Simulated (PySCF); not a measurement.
Isomers of C8H11P. The calculation used PBE0-D3(BJ)/def2-SVP geometry optimisation, gas phase (PySCF 2.14.0). One conformer each; no zero-point energy, no entropy. No frequencies were run at this level. Point groups hold within 0.08 Å.

Question: Order them by energy at this level, lowest first, and give relative energies in kJ/mol.
A. `[CH3:1][CH2:2][c:3]1[cH:4][cH:5][p:6][c:7]([CH3:8])[cH:9]1` with C1–C2–C3–C4 -87°
B. `[CH3:1][C:2]1=[CH:3][P:4]1[C:5]1=[CH:6][CH2:7][CH2:8][CH2:9]1` with C3–P4–C5–C6 -159°, C2–C3–P4–C5 -95°, C5–C6–C7–C8 14°, C6–C7–C8–C9 -22°, C7–C8–C9–C5 22°
C. `[CH2:1]=[CH:2][c:3]1[cH:4][pH:5][c:6]([CH3:7])[c:8]1[CH3:9]` with C1–C2–C3–C4 -28°
D. `[CH3:1][CH2:2][c:3]1[cH:4][p:5][cH:6][cH:7][c:8]1[CH3:9]` with C1–C2–C3–C4 -90°
E. `[CH3:1][CH:2]([CH3:3])[c:4]1[cH:5][cH:6][cH:7][cH:8][p:9]1` with C1–C2–C4–C5 -122°
F. `[CH:1]#[C:2][CH2:3][P:4]1[CH2:5][CH2:6][CH:7]=[C:8]1[CH3:9]` with C2–C3–P4–C5 -165°, C3–P4–C5–C6 82°, P4–C5–C6–C7 20°, C5–C6–C7–C8 -15°, C3–P4–C8–C7 -90°
G. `[CH2:1]=[CH:2][P:3]1[CH:4]=[CH:5][CH:6]([CH3:7])[CH:8]=[CH:9]1` with C1–C2–P3–C4 129°, C2–P3–C4–C5 120°, C4–C5–C6–C7 110°, C5–C6–C8–C9 16°, C2–P3–C9–C8 -120°

Answer: A (0.0), D (1.8), E (9.1), C (123.3), G (170.1), B (204.9), F (223.9).

As drawn, the lowest has an aromatic ring, which the highest lacks; the highest has a C≡C bond and a C=C bond outside aromatic rings, which the lowest lacks. Neighbours about 10 kJ/mol apart or less (CCc1ccpc(C)c1 and CCc1cpccc1C; CCc1cpccc1C and CC(C)c1ccccp1) can change places with a better method, another conformer or zero-point energy.

```
           SMILES      E (Eh)  E rel (kJ/mol)  dipole (D)  point group       A, B, C (MHz)
    CCc1ccpc(C)c1  -652.00934             0.0        2.07           C1  2366, 968.4, 733.8
      CCc1cpccc1C  -652.00864             1.8        2.43           C1   2152, 1112, 786.1
    CC(C)c1ccccp1  -652.00587             9.1        1.45      near Cs   2581, 1014, 862.3
C=Cc1c[pH]c(C)c1C  -651.96236           123.3        1.21           C1   2165, 1106, 749.4
 C=CP1C=CC(C)C=C1  -651.94457           170.1        1.27           Cs  3500, 841.4, 756.7
  CC1=CP1C1=CCCC1  -651.93129           204.9        1.90           C1  2838, 857.5, 752.8
    C#CCP1CCC=C1C  -651.92405           223.9        1.65           C1   2119, 1098, 870.2
```

How do the relative energies change in single points at PBE0/pcSseg-1 (no added dispersion term) on the same geometries?

```json
{"SMILES": "CCc1ccpc(C)c1", "PBE0-D3(BJ)/def2-SVP (kJ/mol)": "0.0", "PBE0/pcSseg-1 (kJ/mol)": "0.0", "shift": "0.0"}
{"SMILES": "CCc1cpccc1C", "PBE0-D3(BJ)/def2-SVP (kJ/mol)": "1.8", "PBE0/pcSseg-1 (kJ/mol)": "3.5", "shift": "+1.7"}
{"SMILES": "CC(C)c1ccccp1", "PBE0-D3(BJ)/def2-SVP (kJ/mol)": "9.1", "PBE0/pcSseg-1 (kJ/mol)": "10.1", "shift": "+1.0"}
{"SMILES": "C=Cc1c[pH]c(C)c1C", "PBE0-D3(BJ)/def2-SVP (kJ/mol)": "123.3", "PBE0/pcSseg-1 (kJ/mol)": "121.9", "shift": "-1.4"}
{"SMILES": "C=CP1C=CC(C)C=C1", "PBE0-D3(BJ)/def2-SVP (kJ/mol)": "170.1", "PBE0/pcSseg-1 (kJ/mol)": "161.1", "shift": "-9.0"}
{"SMILES": "CC1=CP1C1=CCCC1", "PBE0-D3(BJ)/def2-SVP (kJ/mol)": "204.9", "PBE0/pcSseg-1 (kJ/mol)": "202.6", "shift": "-2.3"}
{"SMILES": "C#CCP1CCC=C1C", "PBE0-D3(BJ)/def2-SVP (kJ/mol)": "223.9", "PBE0/pcSseg-1 (kJ/mol)": "216.4", "shift": "-7.5"}
```

Each column counts from its own lowest isomer. The order is unchanged; the largest shift is 9.0 kJ/mol.

As an exercise, what shares would exp(−E/RT) give at 500 K from these electronic energies alone (no entropy, no degeneracies)?

RT = 4.157 kJ/mol: CCc1ccpc(C)c1 56.9 %, CCc1cpccc1C 36.7 %, CC(C)c1ccccp1 6.4 %, C=Cc1c[pH]c(C)c1C under 0.1 %, C=CP1C=CC(C)C=C1 under 0.1 %, CC1=CP1C1=CCCC1 under 0.1 %, C#CCP1CCC=C1C under 0.1 %.

Wall-clock times with 20 atoms in the input: PBE0/pcSseg-1 NMR shielding (7 runs), 33 to 72 s each; PBE0-D3(BJ)/def2-SVP geometry optimisation (7 runs), 81 s to 5.5 min each. They ran on one thread of various AMD EPYC and Arm Neoverse processors (where recorded). Each time covers all that its run computed. Some hosts were shared with other jobs.
